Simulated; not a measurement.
The numbers below are computed, except where a source is named.
Fe3+, 23 electrons, occupied as [Ar] 3d5 (the NIST ground configuration). Code: a radial shooting solver on a logarithmic mesh with Libxc functionals. Model: non-relativistic Kohn-Sham, PBE, spin-polarised, spherical densities, point nucleus; open shells are filled with parallel spins first.

Unscreened Slater integrals over Kohn-Sham orbitals (eV). They are taken over the spin-up orbitals.

integral    value
F0(3d,3d)  25.745
F2(3d,3d)  12.080
F4(3d,3d)  7.5491
F0(3d,3p)  27.209
F2(3d,3p)  12.992
G1(3d,3p)  16.057
G3(3d,3p)  9.7884
F0(3d,3s)  27.708
G2(3d,3s)  12.224
F0(3d,2p)  35.580
F2(3d,2p)  6.9060
G1(3d,2p)  5.1263
G3(3d,2p)  2.9112
F0(3p,3p)  29.049
F2(3p,3p)  14.576
F0(3p,3s)  29.597
G1(3p,3s)  19.641
F0(3p,2p)  39.434
F2(3p,2p)  7.8687
G0(3p,2p)  3.0567
G2(3p,2p)  3.2066
F0(3s,3s)  30.196
F0(3s,2p)  40.182
G1(3s,2p)  3.3057
F0(2p,2p)  104.87
F2(2p,2p)  49.438

Derived for the open shells (J is the average intra-shell exchange parameter used in DFT+U). 3d: Racah B = F2/49 - 5 F4/441 = 0.1609 eV, C = 35 F4/441 = 0.5991 eV, C/B = 3.72, F4/F2 = 0.625, J = (F2 + F4)/14 = 1.402 eV.

Cost: the run behind this took 0.16 s of wall time on one thread (processor not recorded).
